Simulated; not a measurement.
Reaction (redistribution): `B[SiH2]OC` + `FBO[SiH2][SiH3]` → `B[SiH2]OBF` + `CO[SiH2][SiH3]`

Program: an electronic-structure code. Geometries: PBE0-D4/def2-TZVP. ΔE: electronic, gas phase. CCSD(T)/CBS is the MP2 limit (def2-TZVPP, def2-QZVPP) plus CCSD(T) − MP2 in def2-TZVPP, frozen cores. DFT in def2-TZVPP. One conformer a species, not always the lowest.

`B[SiH2]OC`:

Cartesian coordinates in Å:
```
B -0.584 -2.333 -0.094
Si -0.582 -0.346 -0.312
O 0.736 0.332 0.409
C 0.967 1.720 0.392
H 0.266 -2.933 0.493
H -1.482 -2.965 -0.571
H -0.605 0.007 -1.768
H -1.837 0.230 0.270
H 1.062 2.100 -0.633
H 0.159 2.268 0.891
H 1.900 1.921 0.923
```

`FBO[SiH2][SiH3]`:

Z-matrix (Å, degrees):
```
Si
Si 1 2.344
O 1 1.669 2 113.5
H 1 1.486 2 110.7 3 -119.7
H 1 1.486 2 110.8 3 119.8
H 2 1.486 1 110.9 3 61.0
H 2 1.490 1 107.5 3 179.8
H 2 1.486 1 110.9 3 -61.3
B 3 1.338 1 135.9 2 0.4
F 9 1.334 3 120.2 1 -0.1
H 9 1.194 3 121.5 1 179.9
```

`B[SiH2]OBF`:

Cartesian coordinates in Å:
```
B -1.040 -1.804 -0.433
Si 0.172 -0.552 0.549
O 0.753 0.677 -0.408
B 0.707 2.015 -0.335
F 1.295 2.720 -1.290
H -1.463 -2.759 0.150
H -1.375 -1.648 -1.568
H -0.559 0.037 1.710
H 1.355 -1.290 1.072
H 0.155 2.604 0.552
```

`CO[SiH2][SiH3]`:

```xyz
12

C    -1.139   -1.835   -0.763
O    -0.310   -0.697   -0.718
Si   -0.070    0.162    0.667
Si    1.379    1.919    0.141
H    -1.134   -2.223   -1.783
H    -2.171   -1.589   -0.489
H    -0.777   -2.621   -0.090
H    -1.372    0.674    1.195
H     0.505   -0.714    1.731
H     1.627    2.730    1.365
H     0.782    2.798   -0.900
H     2.679    1.396   -0.355
```

```
         level  ΔE (kcal/mol)
     r2SCAN-D4            0.4
           PBE           -0.1
MP2/def2-TZVPP           -0.1
MP2/def2-QZVPP            0.0
```

What does CCSD(T)/CBS give? (An estimate is asked.)

Computed: +0.1 kcal/mol. The listed levels differ from it by 0.3, -0.2, -0.2, -0.1 kcal/mol.

Largest T1 diagnostic among the species: 0.013.

CCSD(T)/CBS has its own doubt, a few kJ/mol and more with outer-core shells, so smaller differences from it don't rank the levels.

Wall-clock times of runs on species here (10 to 12 atoms): PBE0-D4/def2-TZVPP single point (4 runs), 2.9 to 3.7 s each; r2SCAN-D4/def2-TZVPP single point (4 runs), 4.7 to 6.5 s each; MP2/def2-QZVPP single point (4 runs), 21 to 28 s each; PBE0-D4/def2-TZVP relaxation (4 runs), 22 to 39 s each; PBE0-D4/def2-TZVP vibrational analysis (3 runs), 1.8 to 2.9 min each; CCSD(T)/def2-TZVPP single point (4 runs), 87 s to 5.8 min each. They ran on 2 to 4 threads of various Arm Neoverse processors (where recorded). Some hosts were shared with other jobs. The program was a development build.
